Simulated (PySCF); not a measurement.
## RaCl at B2PLYP

Level: B2PLYP. PySCF, spin-free X2C with a Gaussian nucleus, basis sets Ra cc-pVTZ-X2C, Cl cc-pVTZ-DK.

```json
{"state": "²Σ⁺ (doublet), unpaired electrons σ ↑", "bond length": "2.811 Å", "harmonic wavenumber": "248 cm⁻¹", "force constant": "1.10 mdyn/Å", "rotational constant Be": "0.07047 cm⁻¹", "anharmonicity ωexe": "0.725 cm⁻¹", "vibration–rotation constant αe": "0.000283 cm⁻¹", "well depth De to Ra + Cl": "93.9 kcal/mol", "dissociation energy D0": "93.6 kcal/mol", "bond order (Mayer)": "0.76", "dipole moment (positive dipole means Ra(−)Cl(+))": "-5.94 D"}
```

Correlated steps freeze 39 core orbitals. Spin–orbit coupling is left out, which matters for elements this heavy, above all for dissociation energies. B2PLYP dipoles, levels and charges come from its SCF part alone. The state is the lowest determinant that a PBE0 search found; another state may lie lower at other levels.
